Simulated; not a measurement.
One start relaxed at several levels (unnamed code in def2-TZVP with def2 ECPs; PBE unrestricted, r2SCAN unrestricted, B3LYP (VWN5) unrestricted, PBE0 unrestricted): [InCl2]+, multiplicity 1.

```xyz
3

In    -0.0042     0.0003    -0.0023
Cl     1.6203     0.3941    -1.5717
Cl    -1.6161    -0.3944     1.5740
```
Charge +1, spin multiplicity 1.

Bonds are judged by distance (1.2 times the sum of covalent radii, 1.32 for bridging hydrogen, 1.5 where pieces are held stiffly; atoms across a flat four-ring of two O, N, S or halogen bridges, and doubly bridged s-block atoms, are not joined).

| level | first stationary point | lowering from it (kcal/mol) | final structure | point group | Cl–In bonds (Å) | lowest mode (cm⁻¹) | rough cost (core-s, shared machine) |
|---|---|---|---|---|---|---|---|
| PBE | minimum | 0.0 | same bonds, linear | D∞h | 2.224 | 88 | 40 |
| r2SCAN | minimum | 0.0 | same bonds, linear | D∞h | 2.206 | 91 | 100 |
| B3LYP (VWN5) | minimum | 0.0 | same bonds, linear | D∞h | 2.226 | 89 | 60 |
| PBE0 | minimum | 0.0 | same bonds, linear | D∞h | 2.203 | 92 | 90 |

No other multiplicity that converged ends lower. At the end point <S²> = 0.00. Spin–orbit coupling is left out, which matters for heavy atoms.
